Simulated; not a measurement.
Rn4+, 82 electrons, occupied as [Hg] 6p2.

Method: scalar-relativistic Kohn-Sham, r2SCAN, spin-polarised, spherical densities, finite nucleus; open shells are filled with parallel spins first (spin-orbit coupling, left out, can overturn this in heavy ions); meta-GGA in the generalised Kohn-Sham scheme; Fermi nuclear charge, rms radius 5.6915 fm; computed with a radial shooting solver on a logarithmic mesh with Libxc functionals.

Energy parts (hartree):
| part | energy |
|---|---|
| total | -23546.5021 |
| kinetic | 26983.7736 |
| electron-nucleus | -58928.9962 |
| Hartree | 8817.4253 |
| exchange-correlation | -418.7048 |

Orbitals (lengths in bohr, moments of r in powers of bohr; <r^-3> diverges for s and p1/2):
| orbital | occ. | eigenvalue (hartree) | <r^-3> |
|---|---|---|---|
| 1s up | 1 | -3627.652 | - |
| 1s down | 1 | -3627.648 | - |
| 2s up | 1 | -663.1394 | - |
| 2s down | 1 | -663.1390 | - |
| 2p up | 3 | -562.6375 | 35860 |
| 2p down | 3 | -562.6356 | 35860 |
| 3s up | 1 | -164.3402 | - |
| 3s down | 1 | -164.3391 | - |
| 3p up | 3 | -135.8075 | 8493 |
| 3p down | 3 | -135.8059 | 8493 |
| 3d up | 5 | -108.3660 | 994.6 |
| 3d down | 5 | -108.3644 | 994.6 |
| 4s up | 1 | -40.69548 | - |
| 4s down | 1 | -40.69239 | - |
| 4p up | 3 | -31.31557 | 2144 |
| 4p down | 3 | -31.31246 | 2144 |
| 4d up | 5 | -20.94445 | 225.4 |
| 4d down | 5 | -20.94087 | 225.5 |
| 4f up | 7 | -9.66157 | 47.91 |
| 4f down | 7 | -9.65752 | 47.93 |
| 5s up | 1 | -9.14216 | - |
| 5s down | 1 | -9.13281 | - |
| 5p up | 3 | -6.40422 | 443.0 |
| 5p down | 3 | -6.39790 | 442.1 |
| 5d up | 5 | -3.33150 | 34.90 |
| 5d down | 5 | -3.31895 | 35.20 |
| 6s up | 1 | -2.33197 | - |
| 6s down | 1 | -2.23777 | - |
| 6p up | 2 | -1.68914 | 72.43 |
| 6p down | 0 | -1.57256 | 75.84 |

The highest occupied level is 6p up at -45.964 eV. For comparison, the ionisation energy in NIST's Atomic Spectra Database is 53 eV (theoretical). In exact Kohn-Sham theory the highest level is minus the ionisation energy, but local and semilocal functionals leave it too shallow, through self-interaction and a potential that decays too fast; potentials with the right tail come closer. The electron density at the nucleus is 4.092e+06 e/bohr^3 (large components only). Summed over all electrons, <r^2> = 42.17 bohr^2, which gives a Langevin (diamagnetic) susceptibility term of -33.4 x 10^-6 cm^3/mol. Spin moment in Bohr magnetons: 2. The density falls to 0.001 e/bohr^3 at r = 3.54 bohr.

The calculation behind this needed 0.35 s on one thread (processor not recorded).
